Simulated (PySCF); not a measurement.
## Polarisability and C₆ of Db⁸⁷⁺ (dubnium, charge +87)

[Ar], closed-shell 1S. All numbers are calculated (PySCF 2.14, scalar relativity by spin-free X2C-1e, in an even-tempered Gaussian basis (16 s from 35 bohr⁻², ratio 2.5; 13 p from 45 bohr⁻², ratio 2.5; 4 d from 180 bohr⁻², ratio 2.7; 4 f from 260 bohr⁻², ratio 2.7)). Coupled (time-dependent) response in atomic units; α is the mean over directions.

```tsv
method	mean α (bohr³)	C₆ (like pair)	S(−4)
UHF	0.0002372	4.385e-06	3.331e-08
PBE0	0.0002377	4.396e-06	3.343e-08
```

S(−4) is the Cauchy moment in α(ω) = α(0) + S(−4) ω² + …

α(iu) at UHF:

| u (hartree) | α(iu) (bohr³) |
| --- | --- |
| 0 | 0.0002372 |
| 10.0 | 0.0002339 |
| 20.0 | 0.0002247 |
| 40.0 | 0.0001951 |
| 60.0 | 0.0001620 |
| 80.0 | 0.0001334 |
| 100 | 0.0001110 |
| 150 | 7.584e-05 |
| 200 | 5.717e-05 |
| 300 | 3.874e-05 |
| 500 | 2.397e-05 |

A single London oscillator, α(iu) = α/(1 + u²/ω²), gives C₆ = (3/4) ω α². Matching the computed C₆ needs ω = 4 × 4.385e-06 / (3 × 0.0002372²) = 104 hartree.

For an ion, C₆ is the dispersion term alone; charge-induced terms of lower order in 1/R come first.

Spin-orbit coupling, which splits the p, d and f shells strongly at this Z, is absent.
